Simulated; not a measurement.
ClGe, charge +1, singlet, geometry from GFN2-xTB (a state made from the parent by changing its charge).

Input for the program:
Input:
```yaml
crystal:
  periodic: [false, false, false]
  atoms:
    - {symbol: Cl, position_ang: [-0.00000000, -0.00000000, -1.31702698]}
    - {symbol: Ge, position_ang: [0.00000000, 0.00000000, 0.69967058]}
basis:
  gaussian:
    orbitals: def2-SVPD
hamiltonian:
  xc: {name: wB97M-V}
total_charge: 1
```

### Question
What does this run give for the number of basis functions, total energy?

### Answer

```
Quantity                           Value
-------------------------  -------------
number of basis functions             65
total energy               -2536.4040 Eh
```
